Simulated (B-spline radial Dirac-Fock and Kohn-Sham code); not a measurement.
Model: relaxed Dirac-Fock hole states (ΔSCF) with Breit and QED corrections and a finite nucleus. Program: a radial atomic solver. Correlation energy is missing from these numbers.

Question: An atom or ion in its tabulated ground configuration has these computed binding energies (the last is its least bound level). Which is it?

```tsv
level	binding energy (eV)
K	35353.8
L1	7284.0
L2	6963.1
M1	2784.4
M2,3	2620.1
```

Answer: I³⁷⁺: Z = 53 with 16 electrons, [Ne] 3s2 3p4. The hydrogen-like estimate √(E/Ry) = 51.0 for the K level lies 2.0 below Z (screening lowers it, relativity raises it); the outermost level, at 2620.1 eV, fixes the charge.

Question: Identify the element and charge state from the binding energies below (tabulated ground configuration; the least bound level is included).

```
level  binding energy (eV)
   1s              80847.4
   2s              17988.3
2p1/2              17432.3
   3s               7088.5
   3p               6588.0
```

Answer: Ir⁶⁰⁺: Z = 77 with 17 electrons, [Ne] 3s2 3p5. The hydrogen-like estimate √(E/Ry) = 77.1 for the K level lies 0.1 above Z (screening lowers it, relativity raises it); the outermost level, at 6588.0 eV, fixes the charge.

Question: Identify the element and charge state from the binding energies below (tabulated ground configuration; the least bound level is included).

```
level  binding energy (eV)
   1s             152125.6
   2s              37093.3
2p1/2              36307.1
2p3/2              30343.0
```

Answer: Fm⁹⁰⁺: Z = 100 with 10 electrons, [He] 2s2 2p6. The hydrogen-like estimate √(E/Ry) = 105.7 for the K level lies 5.7 above Z (screening lowers it, relativity raises it); the outermost level, at 30343.0 eV, fixes the charge.
